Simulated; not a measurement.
Calculated with an electronic-structure code (gas phase, PBE0-D4/def2-TZVP geometries, no zero-point term in ΔE). CBS: MP2 limit from def2 TZ/QZ plus the TZ coupled-cluster correction, frozen cores. This one scheme is used for every species. Functionals use def2-TZVPP. B3LYP here is the variant with VWN-RPA as its local correlation; programs differ in this. One conformer a species, not always the lowest.

Consider the ligand exchange at the Si–O bond: `OCO[SiH3]` + `[SiH3]C1=CN1` → `[SiH3]C1=CN1[SiH3]` + `OCO`.

| level | ΔE (eV) |
| --- | --- |
| B3LYP-D4 | 0.48 |
| SCS-MP2/def2-TZVPP | 0.53 |

(1) What does CCSD(T)/CBS give? (An estimate is asked.)

Largest T1 diagnostic among the species: 0.014.

## Answers

(1) The calculation gave: +0.50 eV. The listed levels differ from it by -0.02, 0.03 eV.

From PBE to PBE0 (25 % exact exchange), in def2-TZVPP and without D4, ΔE moves by +0.05 eV. The D4 term adds −0.05 eV with B3LYP and −0.03 eV with PBE0; it sums over pairs of atoms, weighted by their polarisabilities, and B3LYP, whose exchange is more repulsive, gets the larger term. In def2-TZVPP, CCSD(T) changes the Hartree–Fock value by −0.15 eV (the triples alone add −0.04 eV) and MP2 changes it by −0.19 eV.

CCSD(T)/CBS has its own doubt, a few kJ/mol and more with outer-core shells, so smaller differences from it don't rank the levels.

Wall times of runs on species here (7 to 12 atoms): PBE0-D4/def2-TZVPP single point (4 runs), 1 to 3.5 s each on 2 to 4 threads; PBE0-D4/def2-TZVP vibrational analysis (2 runs), 2.1 to 2.4 min each on 2 threads. They ran on various AMD EPYC and Arm Neoverse processors. The hosts were shared, so the times are rough. The program was a development build.
